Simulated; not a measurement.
Values are calculated unless marked as measured or tabulated.
Exchange energies: the exact (Fock) value of the Kohn-Sham orbitals and density-functional approximations, as 100 (|E| - |E exact|)/|E exact|, negative where the magnitude is too small. Species: Ge3+ [Ar] 3d10 4s1; Pa13+ [Xe] 4f14 5d10. Level of theory: non-relativistic Kohn-Sham, PBE, spin-polarised, spherical densities, point nucleus (a radial shooting solver on a logarithmic mesh with Libxc functionals). Every spin shell is full or empty, so the densities are truly spherical. Functionals are evaluated on that one density, not self-consistently.

exact (hartree): Ge3+ -76.6094; Pa13+ -417.296
LDA: Ge3+ -5.71; Pa13+ -3.73
revPBE: Ge3+ -0.06; Pa13+ -0.34
B86b: Ge3+ +0.21; Pa13+ -0.10
EV93: Ge3+ +0.29; Pa13+ -0.59
TPSS: Ge3+ +0.09; Pa13+ -0.53
SCAN: Ge3+ +0.33; Pa13+ -0.02
MS2: Ge3+ -0.28; Pa13+ -0.74
TASK: Ge3+ -2.43; Pa13+ -1.74
MVS: Ge3+ +0.11; Pa13+ +0.03

Cost: of two timed runs behind this, the shorter needed 0.18 s of wall time and the longer 0.3 s, on one thread (processor not recorded).
